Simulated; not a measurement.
A made-up structure of C₃H₅B, closed shell:

B1  (-0.669, 1.785, -1.437)
C2  (-0.022, 0.915, -0.628)
C3  (0.608, 0.066, 0.163)
C4  (0.012, -1.148, 0.782)
H5  (-1.227, 2.539, -2.139)
H6  (1.661, 0.241, 0.406)
H7  (0.575, -2.038, 0.477)
H8  (-1.034, -1.267, 0.504)
H9  (-0.359, 0.914, -2.123)
(Å)

It is relaxed with PBE-D4/def2-SVP and then PBE0-D4/def2-TZVP. Atoms count as bonded within 1.22 times the sum of their covalent radii (H–H: 0.88 Å). The end point is not checked to be a true minimum.

Does its bonding change? (A judgement: the text doesn't fix the answer.)

Computed: Yes. Formed: C2–H9; broken: B1–H9.

Where it ends: The first stage lowers the energy by 2.64 eV in 15 steps. It ends as C₃H₅B ([BH][CH][CH][CH2]):
| atom | x (Å) | y (Å) | z (Å) |
| --- | --- | --- | --- |
| B1 | -0.3665 | 2.0216 | -1.5149 |
| C2 | -0.4615 | 0.7583 | -0.9552 |
| C3 | 0.4140 | 0.0266 | -0.0653 |
| C4 | 0.1829 | -1.2042 | 0.3959 |
| H5 | -0.3451 | 3.0821 | -2.0201 |
| H6 | 1.3264 | 0.5306 | 0.2428 |
| H7 | 0.8834 | -1.6939 | 1.0607 |
| H8 | -0.7106 | -1.7550 | 0.1212 |
| H9 | -1.3790 | 0.2415 | -1.2603 |

Labels in which every atom is bracketed show which atoms are joined, not bond orders.

For scale, one of the runs: PBE0-D4/def2-TZVP relaxation, 154 basis functions, launched by `dft run in.yaml --threads 2 --pin off --events-out ev --progress --plain --max-ram 4352MiB`. Hardware: 2 CPU threads of an AMD EPYC 9B45, shared host. Wall time about 8.5 s.
